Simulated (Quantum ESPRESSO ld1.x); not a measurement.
Ac, configuration [Rn] 7s2 7d1 (not the ground configuration). Calculated with ld1.x of Quantum ESPRESSO 7.5: scalar-relativistic Kohn-Sham, LDA (Slater exchange, Perdew-Wang correlation), spin-polarised, spherical densities, point nucleus; open shells are filled with parallel spins first.

X-ray form factor f0, the Fourier transform of the density (f0(0) = 89):

sin(theta)/lambda (1/angstrom)  f0 (electrons)
0.05                                    86.490
0.1                                     82.869
0.15                                    78.622
0.2                                     74.357
0.25                                    70.252
0.3                                     66.382
0.4                                     59.498
0.5                                     53.633
0.6                                     48.528
0.8                                     40.179
1                                       33.848
1.25                                    27.728
1.5                                     22.937
2                                       16.789

Timing: the run behind this took 0.97 s of wall time on one thread of Intel Xeon at 2.6 GHz. The host was shared with other jobs.
